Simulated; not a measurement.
Ligand exchange: C2H7BO2 + CH4O3S → CH5BO3 + C2H6O2S

Species: C2H7BO2 `COB(C)O`, singlet; CH4O3S (methanesulfonic acid) `CS(=O)(=O)O`, singlet; CH5BO3 `COB(O)O`, singlet; C2H6O2S (dimethyl sulfone) `CS(C)(=O)=O`, singlet. The partners trade CH3 for OH: B–CH3 and S–OH bonds give way to B–OH and S–CH3.

Shapes, held fixed at every level: PBE0-D4/def2-TZVP. Flexible molecules stand in one conformer, not always the lowest. Programs: an electronic-structure code. The zero-point and thermal change to 298 K, harmonic and unscaled (PBE0-D4/def2-TZVP), is +2.5 kJ/mol.

Estimate ΔH(298 K) of this reaction.

The highest level, CCSD(T)/CBS estimate, gives ΔH(298 K) = -104.1 kJ/mol; the levels span -125.2 to -93.8. The column of differences is taken from that level and isn't an error. No measured value is set beside it here. The CBS estimate extrapolates MP2 from def2-TZVPP and def2-QZVPP and adds CCSD(T) − MP2 in the triple-zeta set, cores frozen. Core time is wall time times threads, on shared x86 and Arm servers, and rough.

```tsv
level	kind	ΔH(298 K) (kJ/mol)	less CCSD(T)/CBS estimate	core time (sum over the molecules)
HF/def2-TZVPP	Hartree–Fock	-114.5	-10.4	–
PBE-D4/def2-TZVPP	GGA	-93.8	+10.3	30 s
B3LYP-D4/def2-TZVPP	global hybrid	-103.3	+0.8	53 s
r2SCAN0-D4/def2-TZVPP	global hybrid	-102.0	+2.1	55 s
wB97X-V/def2-TZVPP	range-separated hybrid	-97.2	+6.9	91 s
B2PLYP/def2-TZVPP	double hybrid	-102.7	+1.4	62 s
CCSD(T)/def2-SVP	coupled cluster or CI	-125.2	-21.1	66 s
CCSD(T)/CBS estimate	coupled cluster or CI	-104.1	0.0	35 min
```

Time and hardware: 32 of the runs behind this (inputs of 9 to 12 atoms) needed 1.4 s to 2.9 min of wall time each (median 4.4 s), on 4 threads of Arm Neoverse V1 or Arm Neoverse V2 (where recorded). Of these: PBE-D4/def2-TZVPP single point (4 runs), 1.4 to 2.4 s each; CCSD(T)/def2-TZVPP single point (4 runs), 51 s to 2.9 min each. This isn't a like-for-like benchmark. Some hosts were shared with other jobs. The program was a development build.
